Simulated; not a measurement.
Reaction (redistribution): `C[O][GeH]([CH3])[SeH]` + `N[SiH2][SiH3]` → `N[SiH2][SeH]` + `C[O][GeH]([CH3])[SiH3]`

Gas-phase electronic energies from the program, PBE0-D4/def2-TZVP geometries. CCSD(T)/CBS adds triple-zeta CCSD(T) − MP2 to the extrapolated MP2 energy (def2 sets, frozen cores). This one scheme is used for every species. DFT in def2-TZVPP. B3LYP here is the variant with VWN-RPA as its local correlation; programs differ in this. For Ge, Se outer-core shells are correlated without core-valence functions, which leaves a few kJ/mol of doubt a bond. Scalar relativity is left out up to krypton. One conformer a species, not always the lowest.

(1) Is it downhill or uphill in electronic energy at CCSD(T)/CBS, and by how much? (An estimate is asked.)

(2) What do these levels give: r2SCAN-D4, PBE0-D4, B3LYP-D4, ωB97X-V, B2PLYP, PBE, PBE0, B3LYP, MP2/def2-TZVPP, HF/def2-QZVPP, MP2/def2-QZVPP, MP2/CBS(def2)? (Estimate.)

Largest T1 diagnostic among the species: 0.012.

Answers

(1) The program gave: Downhill: ΔE = -0.20 eV.

(2) Computed: r2SCAN-D4 -0.19, PBE0-D4 -0.17, B3LYP-D4 -0.17, ωB97X-V -0.16, B2PLYP -0.18, PBE -0.18, PBE0 -0.18, B3LYP -0.19, MP2/def2-TZVPP -0.18, HF/def2-QZVPP -0.17, MP2/def2-QZVPP -0.20, MP2/CBS(def2) -0.22 eV.

Wall times of runs on species here: PBE0-D4/def2-TZVP vibrational analysis (2 runs), 2 to 4.6 min each. They ran on 2 threads of Arm Neoverse V1 (where recorded), plus one NVIDIA H100 GPU for one of the runs. Some shared hosts and GPUs; development build.
